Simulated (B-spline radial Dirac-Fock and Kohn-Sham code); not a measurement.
**Og: L3-M45M45 lines in intermediate coupling**

System: the free oganesson atom, configuration [Rn] 5f14 6d10 7s2 7p6 (predicted ground configuration).

The run's input, task.json:

```json
{"items": [{
  "Z": 118,
  "q": 0,
  "cfg": [[1, 0, 2], [2, 0, 2], [2, 1, 6], [3, 0, 2], [3, 1, 6], [3, 2, 10], [4, 0, 2], [4, 1, 6], [4, 2, 10], [4, 3, 14], [5, 0, 2], [5, 1, 6], [5, 2, 10], [5, 3, 14], [6, 0, 2], [6, 1, 6], [6, 2, 10], [7, 0, 2], [7, 1, 6]],
  "A": 295,
  "rrms": 6.1352,
  "do": ["binding", "quiet", "double"]
}]}
```

Launch: `python xray_run.py task.json out`

Calculated with a radial B-spline solver, using relaxed Dirac-Fock hole states (ΔSCF) with Breit and QED corrections and a finite nucleus. The two-hole levels come from diagonalising the Coulomb interaction among the jj configurations; intensities are independent-particle Coulomb rates. Kinetic energies are from the vacuum level. Electron correlation is not included.

| kinetic energy (eV) | J | leading jj holes (weight) | leading LS term (weight) | intensity (%) |
| --- | --- | --- | --- | --- |
| 15126.9 | 0 | M4M4 (1.00) | ³P0 (0.58) | 0.5 |
| 15168.1 | 2 | M4M4 (1.00) | ³F2 (0.66) | 2.6 |
| 15718.1 | 4 | M4M5 (1.00) | ¹G4 (0.82) | 47.7 |
| 15719.0 | 1 | M4M5 (1.00) | ³P1 (1.00) | 0.2 |
| 15727.0 | 2 | M4M5 (1.00) | ³P2 (0.51) | 6.0 |
| 15743.9 | 3 | M4M5 (1.00) | ³F3 (1.00) | 8.4 |
| 16253.7 | 0 | M5M5 (1.00) | ¹S0 (0.58) | 1.4 |
| 16289.4 | 2 | M5M5 (1.00) | ¹D2 (0.48) | 7.3 |
| 16303.8 | 4 | M5M5 (1.00) | ³F4 (0.82) | 26.0 |

The strongest line, by its leading LS label ¹G4, lies at 15718.1 eV. The mean weight of the leading component is 1.00 in jj and 0.71 in LS coupling, so jj labels describe these levels better.
